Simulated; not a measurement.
Polarisabilities and homonuclear dispersion coefficients (atomic units). Method: non-relativistic Kohn-Sham, LDA (Slater exchange, VWN5 correlation), spin-polarised, spherical densities, point nucleus; open shells are filled with parallel spins first (spin-orbit coupling, left out, can overturn this in heavy ions); computed with a radial shooting solver on a logarithmic mesh with Libxc functionals. Response by self-consistent Sternheimer equations with the Hartree and adiabatic LDA kernel. For heavy and open-shell atoms this level of theory can miss by tens of per cent. "Uncoupled" leaves out the induced potential. Quadrupole and octupole values are given only where no p, d or f shell is open.

| species | configuration | alpha1 (bohr^3) | alpha1, uncoupled | C6 | recommended alpha1 |
|---|---|---|---|---|---|
| Cm | [Rn] 5f7 6d1 7s2 | 201.8 | 412.8 | 3582 | 144 +/- 25 |
| Mg3+ | [He] 2s2 2p5 | 0.3633 | 0.4288 | 0.3375 | - |
| O+ | [He] 2s2 2p3 | 2.645 | 3.407 | 5.220 | - |
| Dy+ | [Xe] 4f10 6s1 | 85.37 | 117.2 | 735.3 | - |
| Ag3+ | [Kr] 4d8 | 3.970 | 5.871 | 17.86 | - |
| Tc | [Kr] 4d5 5s2 | 84.98 | 165.5 | 970.2 | 79 +/- 10 |
| Tm | [Xe] 4f13 6s2 | 171.5 | 323.5 | 2600 | 144 +/- 15 |
| Te | [Kr] 4d10 5s2 5p4 | 40.79 | 65.62 | 451.6 | 38 +/- 4 |
| K2+ | [Ne] 3s2 3p5 | 4.011 | 6.408 | 13.71 | - |
| Ti+ | [Ar] 3d2 4s1 | 43.68 | 60.28 | 269.2 | - |

Recommended values: Schwerdtfeger and Nagle, table of static dipole polarisabilities (2023 update), measured or computed.

Beside tabulated values, note that relativity, absent from the non-relativistic runs, is large for the heavy elements.

Time and hardware: 10 timed runs behind this needed 0.26 to 2.7 s of wall time each (median 1.3 s), on one thread (processor not recorded).
